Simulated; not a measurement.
Reactions of `N[SiH2][S][AlH2]`.

Program: an electronic-structure code. Geometries: PBE0-D4/def2-TZVP. ΔE: electronic, gas phase. CCSD(T)/CBS is the MP2 limit (def2-TZVPP, def2-QZVPP) plus CCSD(T) − MP2 in def2-TZVPP, frozen cores. This one scheme is used for every species, atoms too. Functionals use def2-TZVPP. Open shells (•) are unrestricted, without spin–orbit coupling. Spin–orbit coupling would lower the free atoms: a little for Al, S, Si. def2 core potentials past Kr. For Sn outer-core shells are correlated without core-valence functions, so the limit isn't a true one: a few kJ/mol of doubt a bond, and 10 to 20 or more in all where bonds break to atoms. One conformer a species, not always the lowest.

| reaction | HF/CBS(def2) (kJ/mol) | MP2/CBS(def2) (kJ/mol) | PBE-D4 (kJ/mol) | r2SCAN-D4 (kJ/mol) |
| --- | --- | --- | --- | --- |
| `N[SiH2][S][AlH2]` + H₂ → `[AlH2][S][SiH3]` + NH₃ | 22 | 46 | 37 | 41 |
| `N[SiH2][S][AlH2]` + `C1N[SiH2]1` → `[AlH2][N]1C[SiH2]1` + `N[SiH2]S` | 4 | 15 | 22 | 18 |
| `N[SiH2][S][AlH2]` + `C[SiH2]O` → `C[SiH2]O[SiH2]N` + `[AlH2][SH]` | -80 | -51 | -41 | -52 |
| `N[SiH2][S][AlH2]` → Al• + 6 H• + N• + S• + Si• | 2235 | 3100 | 3069 | 3073 |
| `N[SiH2][S][AlH2]` + NH₃ → `N[SiH2]N` + `[AlH2][SH]` | -5 | 17 | 22 | 16 |
| `N[SiH2][S][AlH2]` + CH₃NH₂ → `C[NH][AlH2]` + `N[SiH2]S` | 29 | 36 | 35 | 34 |
| `N[SiH2][S][AlH2]` + `BO[SiH3]` → `[AlH2][BH]O[SiH3]` + `N[SiH2]S` | 174 | 187 | 164 | 177 |
| `N[SiH2][S][AlH2]` + `[SiH3]CBS` → `N[SiH2]CBS` + `[AlH2][S][SiH3]` | 6 | 5 | 6 | 5 |
| `N[SiH2][S][AlH2]` + `[CH3][SnH3]` → `[CH3][SnH2][SiH2]N` + `[AlH2][SH]` | 63 | 60 | 51 | 59 |
| `N[SiH2][S][AlH2]` + `C=C(C)F` → `C=C(F)[SiH2]N` + `C[S][AlH2]` | 118 | 123 | 116 | 122 |

(1) Give the CCSD(T)/CBS values in the same order. (An estimate is asked.)

Largest T1 diagnostic: 0.018, for Al•.

Results:

(1) The calculation gave: 38, 15, -55, 3085, 14, 33, 174, 5, 55, 118 kJ/mol.

Wall-clock times of runs on species here (2 to 14 atoms): PBE-D4/def2-TZVPP single point (22 runs), 0.1 to 4.2 s each; r2SCAN-D4/def2-TZVPP single point (22 runs), 0.2 to 8.5 s each; PBE0-D4/def2-TZVP relaxation (22 runs), 0.15 s to 3.4 min each; PBE0-D4/def2-TZVP vibrational analysis (18 runs), 0.15 s to 3.6 min each. They ran on 2 to 4 threads of various AMD EPYC, Arm Neoverse and Intel Xeon processors (where recorded). Some hosts were shared with other jobs. The program was a development build.
